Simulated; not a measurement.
Mulliken charges of CH4BNSSi (`B[SiH2]SC#N`) from ωB97M-V/def2-TZVPP (PBE0-D4/def2-TZVP geometry).

```
atom   x (Å)   y (Å)   z (Å)  charge (e)
  B1  -1.214   0.442   0.271      -0.347
 Si2   0.182  -0.606   1.145       0.113
  S3  -0.144  -0.678  -1.124       0.050
  C4   1.094   0.373  -1.580      -0.077
  N5   1.936   1.078  -1.934      -0.024
  H6  -2.297  -0.066   0.241       0.111
  H7  -1.052   1.601   0.048       0.130
  H8  -0.007  -2.007   1.595       0.009
  H9   1.590  -0.183   1.320       0.034
```

Task: By hand: the dipole of these point charges (1 e Å = 4.8032 D).

Result: Σ q r = (-0.034, -0.134, 0.239) e Å, of length 0.276 e Å = 1.33 D.

Task: How does the dipole of the full density compare? (Estimate.)

Result: Computed: (-0.236, -0.510, 0.496) e Å, 3.60 D; the point charges give 0.37 times that, at 20° from its direction.

Point charges leave out the atoms' own dipoles, such as those of lone pairs, and Mulliken's split depends on the basis, so the two needn't agree.

Wall-clock times of runs on this molecule (9 atoms): PBE0-D4/def2-TZVPP single point, 5 s; B97M-V/def2-TZVPP single point, 15 s; PBE0-D4/def2-TZVP relaxation, 55 s; PBE0-D4/def2-TZVP vibrational analysis, 3.3 min. They ran on 2 threads of Arm Neoverse V1. The hosts were shared with other jobs. The program was a development build.
